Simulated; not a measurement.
Polarisability of neutral francium, [Rn] 7s1, at imaginary frequency. Calculated with a radial shooting solver on a logarithmic mesh with Libxc functionals: scalar-relativistic Kohn-Sham, PBE, spin-polarised, spherical densities, finite nucleus; open shells are filled with parallel spins first (spin-orbit coupling, left out, can overturn this in heavy ions); Fermi nuclear charge, rms radius 5.6951 fm. Response by self-consistent Sternheimer equations with the Hartree and adiabatic LDA kernel, the relativistic mass of each level held fixed and spin-orbit coupling left out.

| w (hartree) | alpha1(iw) (bohr^3) | alpha2(iw) (bohr^5) |
|---|---|---|
| 0.00266 | 326.5 | 11430 |
| 0.0143 | 310.2 | 10970 |
| 0.0360 | 244.2 | 8988 |
| 0.0697 | 149.5 | 5760 |
| 0.118 | 82.41 | 3126 |
| 0.186 | 47.82 | 1625 |
| 0.280 | 30.49 | 858.0 |
| 0.413 | 20.56 | 465.3 |
| 0.605 | 13.78 | 255.2 |
| 0.892 | 8.754 | 137.1 |
| 1.35 | 5.160 | 69.22 |
| 2.12 | 2.793 | 31.44 |
| 3.59 | 1.329 | 12.13 |
| 6.94 | 0.4866 | 3.566 |
| 17.5 | 0.1109 | 0.6043 |

Static values: alpha1 = 327.1 bohr^3 (48.47 angstrom^3; uncoupled 386.2), alpha2 = 11450 bohr^5, alpha3 = 412800 bohr^7. C6 = 5434, C8 = 971000, triple-dipole C9 = 1251000 atomic units. One-pole (London) frequency 4 C6 / (3 alpha1^2) = 0.068 hartree, against 0.086 for minus the highest occupied eigenvalue. Recommended static value: 317.8 bohr^3 (Schwerdtfeger and Nagle, 2023 table).

Time and hardware: the run behind this needed 2.4 s on one thread (processor not recorded).
